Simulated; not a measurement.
Mc, configuration [Rn] 5f14 6d10 7s2 7p2 6f1 (a chosen configuration; the ground configuration is not known). Calculated with a radial shooting solver on a logarithmic mesh with Libxc functionals: Dirac Kohn-Sham, PBE, spin-unpolarised, spherical densities, finite nucleus; open shells fill j = l - 1/2 first; Fermi nuclear charge, rms radius 6.1 fm (estimated from 0.836 A^(1/3) + 0.57 fm). Some entries of the table are withheld. Estimate them.

orbital  occ.  eigenvalue (hartree)  <1/r> (bohr^-1)
1s1/2       2             -7566.548            199.5
2s1/2       2             -1558.267            54.06
2p1/2       2             -1523.645            55.28
2p3/2       4             -1058.825            29.69
3s1/2       2             -420.3725            18.75
3p1/2       2             -402.3242            18.94
3p3/2       4             -289.4144            12.14
3d3/2       4             -260.0906            12.04
3d5/2       6             -241.5013            11.10
4s1/2       2             -121.9075            7.931
4p1/2       2                   (1)            7.899
4p3/2       4                   (2)            5.597
4d3/2       4             -66.00369            5.429
4d5/2       6             -60.92638            5.090
4f5/2       6             -42.13212            4.881
4f7/2       8             -40.62514            4.755
5s1/2       2             -32.67429              (3)
5p1/2       2             -28.51108            3.576
5p3/2       4             -19.04261            2.686
5d3/2       4             -12.92651            2.487
5d5/2       6             -11.61274            2.347
6s1/2       2              -6.53137            1.653
6p1/2       2              -4.96419            1.547
5f5/2       6              -4.33448            1.997
5f7/2       8              -4.04287            1.945
6p3/2       4              -2.85505            1.164
6d3/2       4              -1.02558           0.9165
6d5/2       6              -0.84558           0.8494
7s1/2       2              -0.80550           0.6312
7p1/2       2              -0.45148           0.5233
7p3/2       0              -0.24455           0.3716
6f5/2       1              -0.01591          0.06402
6f7/2       0              -0.01591          0.06401

Answer. 
(1) 4p1/2 eigenvalue (hartree): -112.8104
(2) 4p3/2 eigenvalue (hartree): -80.35629
(3) 5s1/2 <1/r> (bohr^-1): 3.665

The calculation behind this took 0.28 s of wall time on one thread (processor not recorded).
